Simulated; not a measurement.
Reaction (redistribution): `C[Si@H](O)[Si@H](O)F` + `O[SiH2]C[SiH](O)O` → `O[SiH](O)C[SiH](O)F` + `C[SiH](O)[SiH2]O`

Isolated molecules relaxed with PBE0-D4/def2-TZVP; ΔE leaves out vibrations. CBS: MP2 limit from def2 TZ/QZ plus the TZ coupled-cluster correction, frozen cores. DFT in def2-TZVPP. B3LYP here is the variant with VWN-RPA as its local correlation; programs differ in this. Each species was taken in one conformer, which may not be the lowest.

(1) Is it downhill or uphill in electronic energy at CCSD(T)/CBS, and by how much? (An estimate is asked.)

(2) What do these levels give: r2SCAN-D4, PBE0-D4, B3LYP-D4, ωB97X-V, B2PLYP, PBE, r2SCAN, PBE0, B3LYP, SCS-MP2/def2-TZVPP, CCSD(T)/def2-TZVPP, CCSD/CBS(def2)? (Estimate.)

Largest T1 diagnostic among the species: 0.012.

## Answers

(1) The calculation gave: Downhill: ΔE = -23.1 kJ/mol.

(2) The program gave: r2SCAN-D4 -24.8, PBE0-D4 -23.4, B3LYP-D4 -21.8, ωB97X-V -23.3, B2PLYP -21.2, PBE -21.0, r2SCAN -24.5, PBE0 -22.2, B3LYP -19.5, SCS-MP2/def2-TZVPP -21.7, CCSD(T)/def2-TZVPP -23.8, CCSD/CBS(def2) -22.4 kJ/mol.

In def2-TZVPP, CCSD(T) changes the Hartree–Fock value by −4.3 kJ/mol (the triples alone add −0.7 kJ/mol) and MP2 changes it by −3.6 kJ/mol.

Wall-clock time of a run on species here: PBE0-D4/def2-TZVP vibrational analysis, 2.7 min. It ran on one NVIDIA H100 GPU, with 2 threads (processor not recorded). Shared GPU; development build.
